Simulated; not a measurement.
Reactions of AlFH₃Sb, SMILES `[F][SbH][AlH2]`.

Calculated with an electronic-structure code (gas phase, PBE0-D4/def2-TZVP geometries, no zero-point term in ΔE). CCSD(T)/CBS adds triple-zeta CCSD(T) − MP2 to the extrapolated MP2 energy (def2 sets, frozen cores). This one scheme is used for every species, atoms too. No spin–orbit coupling; open shells (•) take unrestricted orbitals. Spin–orbit coupling would lower the free atoms: a little for Al, F. Elements past krypton have def2 core potentials. Bonds to Sb, Se are less sure, by a few kJ/mol each and by 10 to 20 or more in all where they break to atoms, as the def2 sets lack core-valence functions. Scalar relativity is left out up to krypton. One conformer a species, not always the lowest.

Question: Order these by ΔE at CCSD(T)/CBS, lowest first. (An estimate is asked.)
A. `[F][SbH][AlH2]` + CH₃OH → `C[O][SbH][F]` + `[AlH3]`
B. `[F][SbH][AlH2]` + `COC(O)(F)F` → `C[O][SbH][F]` + `O[C](F)(F)[AlH2]`
C. `[F][SbH][AlH2]` + `[SbH3]` → `[F][SbH][SbH2]` + `[AlH3]`
D. `[F][SbH][AlH2]` + `C=C(O)S` → `[F][SbH][SH]` + `C=[C](O)[AlH2]`
E. `[F][SbH][AlH2]` + H₂S → `[F][SbH][SH]` + `[AlH3]`
F. `[F][SbH][AlH2]` → Al• + F• + 3 H• + Sb•
G. `[F][SbH][AlH2]` + `C[SeH]` → `[F][SbH][SeH]` + `[CH3][AlH2]`
H. `[F][SbH][AlH2]` + `C=C(F)[SiH2]O` → `[F][SbH][F]` + `C=[C]([AlH2])[SiH2]O`

Answer: H (-1.14 eV), G (-0.84 eV), D (-0.60 eV), C (-0.26 eV), E (-0.13 eV), A (+0.10 eV), B (+0.22 eV), F (+14.95 eV).

Largest T1 diagnostic: 0.018, for Al•.

Wall-clock times of runs on species here (3 to 12 atoms): PBE0-D4/def2-TZVP relaxation (18 runs), 0.6 s to 2.8 min each; PBE0-D4/def2-TZVP vibrational analysis (17 runs), 2.9 s to 2.9 min each. They ran on 2 to 4 threads of various AMD EPYC, Arm Neoverse and Intel Xeon processors (where recorded). Some hosts were shared, so the times are rough. The program was a development build.
